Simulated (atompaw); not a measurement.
## Plane-wave convergence, PAW (atompaw) potential for zinc (Zn)

* Element: Zn
* Generator: atompaw 4.2.0.5
* Type: PAW
* Functional: PBEsol
* Relativity: scalar-relativistic
* Frozen core: [Ar] 3d10
* Valence charge: 2
* Reference configuration: 4s1 4p1
* Partial waves: 4s (bound): rc 2.90 bohr; 4s channel at 1.15 Ry: rc 1.45 bohr; 4p (bound): rc 2.90 bohr; 4p channel at 1.25 Ry: rc 2.90 bohr; 4d channel at 0.3 Ry: rc 2.50 bohr; 4d channel at 2.9 Ry: rc 2.50 bohr
* Local potential: troulliermartins scheme with l = 3 at -0.5 Ry, radius 2.10 bohr
* Core correction: smooth core density matched at 2.50 bohr
* Augmentation charge: besselshape compensation charge, radius 2.90 bohr; PAW radius 2.90 bohr; waves and projectors: custom polynom2 7 10 vanderbiltortho

The pseudo-atom Hamiltonian at the reference potential is diagonalised in spherical Bessel functions j_l(qr) that vanish at 20 bohr, with q² up to the cutoff. All-electron valence levels (Ry): 4s -0.5447, 4p -0.1539.

How do the lowest levels (Ry) of each channel move with the cutoff, and are there ghosts?

```csv
cutoff (Ry),s #1,s #2,p #1,p #2,d #1,f #1,Σ f·Δε (mRy)
8,-0.5443,-0.0280,-0.1526,0.0238,0.0423,0.0960,1.8
10,-0.5445,-0.0299,-0.1534,0.0237,0.0423,0.0960,0.8
12,-0.5445,-0.2525,-0.1535,0.0236,0.0423,0.0960,0.7
15,-0.5445,-0.4753,-0.1536,0.0236,0.0423,0.0960,0.6
400,-0.5948,-0.5447,-0.1539,0.0236,0.0423,0.0960,0.0
```

Result: ghost state, extra bound levels that the all-electron valence spectrum of the same l lacks: s at -8.1 eV (a true bound ghost makes a file unfit for plane-wave use); 10 mRy is reached at 6 Ry and 1 mRy at 10 Ry.

The atompaw run behind this took 5.3 s of wall time on one thread (processor not recorded).
